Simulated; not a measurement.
The numbers below are computed, except where a source is named.
Problem. Ionisation of No2+, [Rn] 5f14, to No3+, [Rn] 5f13, under several functionals. Scalar-relativistic Kohn-Sham, spin-polarised, spherical densities, finite nucleus; open shells are filled with parallel spins first (spin-orbit coupling, left out, can overturn this in heavy ions); a radial shooting solver on a logarithmic mesh with Libxc functionals. The NIST Atomic Spectra Database gives 25.8 eV (semi-empirical). Rank these functionals by the error of their Delta-SCF ionisation energy: exchange-only B88; exchange-only r2SCAN; PBEsol; r2SCAN; B86b exchange with PBE correlation; XLYP; SOGGA; revPBE.

Solution. From best to worst: exchange-only r2SCAN 27.141 eV (+1.341); exchange-only B88 27.213 eV (+1.413); XLYP 28.424 eV (+2.624); SOGGA 28.504 eV (+2.704); revPBE 28.508 eV (+2.708); r2SCAN 28.588 eV (+2.788); B86b exchange with PBE correlation 28.596 eV (+2.796); PBEsol 28.609 eV (+2.809). Open shells are spherical and high-spin; term and fine-structure splittings are not resolved. Spin-orbit splitting is averaged out at the scalar-relativistic level.

Time and hardware: 16 timed runs behind this needed 0.32 to 0.38 s of wall time each (median 0.36 s), on one thread (processor not recorded).
